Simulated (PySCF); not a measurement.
SMILES N#CCCCCF, C5H8FN

Cartesian coordinates in Å; atom numbers follow the order of the lines, from 1:
```xyz
15

N     2.467    1.685    1.430
C     2.113    0.682    0.972
C     1.628   -0.560    0.380
C     0.340   -0.372   -0.424
C    -0.830    0.125    0.411
C    -2.107    0.247   -0.385
F    -2.461   -0.977   -0.906
H     2.427   -0.969   -0.259
H     1.472   -1.287    1.194
H     0.074   -1.337   -0.881
H     0.530    0.328   -1.256
H    -1.005   -0.564    1.256
H    -0.598    1.109    0.853
H    -1.983    0.954   -1.224
H    -2.934    0.607    0.250
```

Level of theory: quadratic response CAM-B3LYP/aug-cc-pVDZ first hyperpolarisability, Taylor convention, gas phase (PySCF 2.14.0). Geometry: PBE0-D3(BJ)/def2-SVP.

Problem. Give the tensor of the static β(0;0,0) in the axes of these coordinates.

Solution. In au, Taylor convention; rows are the first index (the induced dipole):
|  | xx | yy | zz | xy | xz | yz |
| --- | --- | --- | --- | --- | --- | --- |
| x | -17.5 | -17.4 | -7.7 | -20.4 | -15.5 | -10.0 |
| y | -20.4 | -33.5 | -16.0 | -17.4 | -10.0 | -13.3 |
| z | -15.5 | -13.3 | -7.7 | -10.0 | -7.7 | -16.0 |

Norm of βᵢ = ⅓ Σⱼ (βᵢⱼⱼ + βⱼᵢⱼ + βⱼⱼᵢ): 89.6 au, hyper-Rayleigh value 35.0 au.

Timing: the PySCF run behind this (15 atoms in its input) needed 48 s (wall time) on one thread of Arm Neoverse V2, with a peak memory of 0.88 GiB. The host was shared, so the time is rough.
